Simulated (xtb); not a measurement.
Someone meant to run GFN2-xTB in xtb on Cl₂Sb (SMILES [Cl][Sb][Cl]), doublet, geometry from GFN2-xTB (the spin is typed, not shown lowest), atoms displaced at random by about 0.06 Å a coordinate.

The xtb input:
```
$ xtb mol.xyz --gfn 2 --chrg 0 --uhf 1 --ohess --iterations 3 --json

# file mol.xyz
3

Sb     0.28295397    -0.11894698     0.49579888
Cl     0.62759107     0.43558436    -1.79363912
Cl    -1.87872568    -0.28759411     0.27790724
```

What the program printed (banner, timings and long lists left out):

```
          :  Broyden damping             0.4000000          :
          :  net charge                          0          :
          :  unpaired electrons                  1          :
          ...................................................

 iter      E             dE          RMSdq      gap      omega  full diag
   1    -11.4009783 -0.114010E+02  0.736E+00    2.26       0.0  T
   2    -11.4025442 -0.156596E-02  0.475E+00    2.33       1.0  T
   3    -11.4027558 -0.211596E-03  0.181E+00    2.35       1.0  T

   *** convergence criteria cannot be satisfied within 3 iterations ***

         #    Occupation            Energy/Eh            Energy/eV
      -------------------------------------------------------------
         1        2.0000           -1.0786655             -29.3520
       ...           ...                  ...                  ...
         4        2.0000           -0.4828269             -13.1384
         5        2.0000           -0.4697273             -12.7819
         6        2.0000           -0.4668341             -12.7032
         7        2.0000           -0.4375605             -11.9066
         8        2.0000           -0.4372342             -11.8977
         9        2.0000           -0.4307539             -11.7214
ERROR STOP

Error termination. Backtrace:
        10        1.0000           -0.3371439              -9.1742 (HOMO)
        11                         -0.2507754              -6.8239 (LUMO)
        12                         -0.1972161              -5.3665
        13                         -0.0094335              -0.2567
        14                         -0.0043194              -0.1175
        15                         -0.0041496              -0.1129
       ...                                ...                  ...
        27                          0.8095530              22.0291
      -------------------------------------------------------------
                  HL-Gap            0.0863685 Eh            2.3502 eV
             Fermi-level           -0.3389542 Eh           -9.2234 eV

########################################################################
[ERROR] Program stopped due to fatal error
-3- Single point calculation terminated
-2- xtb_calculator_singlepoint: Electronic structure method terminated
-1- scf: Self consistent charge iterator did not converge
########################################################################

abnormal termination of xtb
```

Question: Why isn't this the intended calculation, and what should change?

Answer: --iterations 3 is too few SCF cycles. The run doesn't converge: `-1- scf: Self consistent charge iterator did not converge`. Mend: leave the default.
```diff
-$ xtb mol.xyz --gfn 2 --chrg 0 --uhf 1 --ohess --iterations 3 --json
+$ xtb mol.xyz --gfn 2 --chrg 0 --uhf 1 --ohess --json
```
The mended run converges to -11.40505 Eh.
